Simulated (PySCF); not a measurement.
## Electron correlation in Ir (iridium, neutral)

[Xe] 4f14 5d6 6s2 7s1, high-spin 6D determinant (an excited configuration). Calculation: PySCF 2.14, in x2c-TZVPPall with one added diffuse shell each of s, p, d, f type (12s8p8d4f1g, 113 functions); scalar relativity by spin-free X2C-1e. Frozen: [Xe] 4f14; 9 electrons correlated.

| level | correlation energy (mhartree) |
| --- | --- |
| CCSD | -185.95 |
| (T) | -7.41 |
| CCSD(T) | -193.36 |

Diagnostics: T1 = 0.020, D1 = 0.0704, largest double amplitude 0.059.

Spin-orbit coupling, absent here, splits the open shell strongly. The outer electron is Rydberg-like, and this basis confines it to a smaller radius and binds it less than a complete one would.

Cost of the coupled-cluster step: of the order of 50 core-seconds, for 9 correlated electrons.
